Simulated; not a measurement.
Reactions of C₈H₁₈, SMILES `CCC(C)(C)C(C)C`.

Computed with an electronic-structure code on PBE0-D4/def2-TZVP structures; ΔE is electronic, products minus reactants. CCSD(T)/CBS is the MP2 limit (def2-TZVPP, def2-QZVPP) plus CCSD(T) − MP2 in def2-TZVPP, frozen cores. This one scheme is used for every species. DFT in def2-TZVPP. Triplets are unrestricted, without spin–orbit coupling. def2 core potentials past Kr. For In, Sc outer-core shells are correlated without core-valence functions, which leaves a few kJ/mol of doubt a bond. Scalar relativity is left out up to krypton. Each species was taken in one conformer, which may not be the lowest.

```csv
reaction,PBE-D4 (kcal/mol),HF/CBS(def2) (kcal/mol),PBE0-D4 (kcal/mol),CCSD/CBS(def2) (kcal/mol),CCSD(T)/CBS(def2) (kcal/mol)
`CCC(C)(C)C(C)C` → `CC(C)C(C)(C)C` + `[CH2]` (triplet),104.2,66.0,102.3,100.4,103.3
`CCC(C)(C)C(C)C` → `CCC(C)(C)CC` + `[CH2]` (triplet),104.0,64.8,102.1,100.3,103.5
`CCC(C)(C)C(C)C` + `[OH][Sc]([Cl])[Cl]` → `C[O][Sc]([Cl])[Cl]` + `CCC(C)(C)CC`,8.0,4.5,8.9,9.8,10.2
`CCC(C)(C)C(C)C` → `CC(C)C(C)C(C)C`,1.5,-0.1,1.6,1.7,2.1
`CCC(C)(C)C(C)C` + `S[Si]Cl` → `CS[Si]Cl` + `CCC(C)C(C)C`,1.3,0.8,2.4,4.1,4.3
`CCC(C)(C)C(C)C` → `CCC(C)C(C)C` + `[CH2]` (triplet),104.9,64.6,103.1,101.6,105.0
`CCC(C)(C)C(C)C` + `C[O][In]([OH])[OH]` → `C[O][In]([OH])[O]C(C)C` + `CCC(C)C`,3.7,-1.3,4.8,5.4,6.1
`CCC(C)(C)C(C)C` + H₂ → `CC(C)C(C)C` + `CC`,-15.2,-25.8,-15.7,-15.7,-13.7
`CCC(C)(C)C(C)C` → `CCC(C)(CC)CC`,-0.1,-1.0,-0.1,0.1,0.4
`CCC(C)(C)C(C)C` + `[OH][In]([Cl])[Cl]` → `CC(C)[O][In]([Cl])[Cl]` + `CCC(C)C`,3.8,-1.2,4.9,5.5,6.2
```

Largest T1 diagnostic: 0.017, for `C[O][In]([OH])[OH]`.

Wall-clock times of runs on species here (2 to 26 atoms): PBE-D4/def2-TZVPP single point (19 runs), 0.1 to 20 s each on 2 to 6 threads, plus one NVIDIA H100 GPU for 10 of the runs; CCSD(T)/def2-TZVPP single point (19 runs), 0.1 s to 4.2 min each on 2 to 6 threads, plus one NVIDIA H100 GPU for 12 of the runs. They ran on various AMD EPYC and Arm Neoverse processors (where recorded). Some hosts and some GPUs were shared with other jobs. The program was a development build.
